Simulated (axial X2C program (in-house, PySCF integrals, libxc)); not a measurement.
# A run on KBh without results

A two-component calculation with an axial X2C code built on PySCF integrals.

Input and command:
```json
{"zs": [107, 19], "q": 0, "bas": ["dyall-acv3z", "dyall-acv3z"], "r0": 3.37, "eom": "ee", "thr": -1.0, "nmax": 88}
```
```bash
python soeom.py task.json out
```

Keys: zs atomic numbers; q charge; bas basis sets; r0 starting distance in Å; eom kind of EOM run; thr threshold in hartree for freezing inner shells (an s shell follows its p shell); nmax most natural virtual spinors.

Outcome:

The program refused: none of the low determinants of the reference species is a closed shell, which the EOM method needs.
